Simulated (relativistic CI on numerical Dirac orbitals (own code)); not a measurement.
Inner-shell lines of Pb L

Computed by Dirac-Coulomb-Breit CI, separate exchange-only KLI orbitals for each configuration, a model potential for QED, valence Slater integrals scaled by 0.85 (own radial code, finite nucleus).

Configuration list (outside the closed core 2s2 2p6 3s2 3p6 3d10): 1s2 4s2 4p3, 1s 4s2 4p4, 1s 4s2 4p3 5p, 1s2 4s 4p4, 1s 4s 4p5, 1s 4s 4p4 5p. Levels of other configurations are missing.

The table holds the strongest lines. The upper levels have an inner-shell vacancy. Auger decay, open to those above the ionisation limit, is not computed, and radiative decays to configurations outside the model are missing too. Absolute energies can be off by a few tenths of a per cent, and at this charge the scaling can make term splittings too narrow, so close lines can change order. LS names give the leading component, which can be well under half, for lower levels too. Brackets number the levels in order of energy.

| λ (Å) | Upper | Lower | A (s⁻¹) | gA (s⁻¹) |
| --- | --- | --- | --- | --- |
| 0.14138 | 1s 4s2 4p4 4P_5/2 [14] | 1s2 4s2 4p3 2D°_5/2 [3] | 6.65e+14 | 3.99e+15 |
| 0.141373 | 1s 4s2 4p4 2P_3/2 [15] | 1s2 4s2 4p3 2D°_5/2 [3] | 1.26e+15 | 5.04e+15 |
| 0.141371 | 1s 4s2 4p4 4P_5/2 [14] | 1s2 4s2 4p3 4S°_3/2 [2] | 7.90e+14 | 4.74e+15 |
| 0.141113 | 1s 4s 4p5 2P°_3/2 [22] | 1s2 4s 4p4 2S_1/2 [6] | 1.09e+15 | 4.36e+15 |
| 0.141107 | 1s 4s2 4p4 2P_3/2 [15] | 1s2 4s2 4p3 2P°_3/2 [1] | 3.14e+15 | 1.26e+16 |
| 0.141102 | 1s 4s2 4p4 4P_3/2 [17] | 1s2 4s2 4p3 2D°_5/2 [3] | 8.85e+14 | 3.54e+15 |
| 0.141099 | 1s 4s2 4p4 2D_3/2 [20] | 1s2 4s2 4p3 2P°_1/2 [4] | 9.23e+14 | 3.69e+15 |
| 0.141097 | 1s 4s 4p5 4P°_5/2 [21] | 1s2 4s 4p4 4P_5/2 [5] | 1.60e+15 | 9.59e+15 |
| 0.141097 | 1s 4s2 4p4 2D_5/2 [19] | 1s2 4s2 4p3 2D°_5/2 [3] | 1.53e+15 | 9.21e+15 |
| 0.141093 | 1s 4s2 4p4 4P_3/2 [17] | 1s2 4s2 4p3 4S°_3/2 [2] | 8.95e+14 | 3.58e+15 |
| 0.14109 | 1s 4s2 4p4 2P_1/2 [18] | 1s2 4s2 4p3 4S°_3/2 [2] | 2.59e+15 | 5.18e+15 |
| 0.141087 | 1s 4s2 4p4 2D_3/2 [20] | 1s2 4s2 4p3 2D°_5/2 [3] | 1.63e+15 | 6.52e+15 |
| 0.141084 | 1s 4s 4p5 2P°_3/2 [22] | 1s2 4s 4p4 4P_5/2 [5] | 2.30e+15 | 9.21e+15 |
| 0.139463 | 1s 4s2 4p3 5p 2F_7/2 [43] | 1s2 4s2 4p3 2D°_5/2 [3] | 4.37e+14 | 3.50e+15 |
| 0.139346 | 1s 4s2 4p3 5p 2D_5/2 [36] | 1s2 4s2 4p3 2P°_3/2 [1] | 8.50e+14 | 5.10e+15 |
| 0.139342 | 1s 4s 4p4 5p 4P°_5/2 [88] | 1s2 4s 4p4 4P_5/2 [5] | 9.26e+14 | 5.56e+15 |
| 0.139338 | 1s 4s 4p4 5p 4D°_7/2 [89] | 1s2 4s 4p4 4P_5/2 [5] | 6.48e+14 | 5.19e+15 |
| 0.139333 | 1s 4s2 4p3 5p 4P_5/2 [55] | 1s2 4s2 4p3 4S°_3/2 [2] | 7.51e+14 | 4.51e+15 |
| 0.13933 | 1s 4s2 4p3 5p 2D_5/2 [60] | 1s2 4s2 4p3 2D°_5/2 [3] | 8.53e+14 | 5.12e+15 |
| 0.139328 | 1s 4s2 4p3 5p 2F_7/2 [62] | 1s2 4s2 4p3 2D°_5/2 [3] | 7.08e+14 | 5.66e+15 |

Time and hardware: the run behind this took 0.34 s of wall time on one thread (processor not recorded).
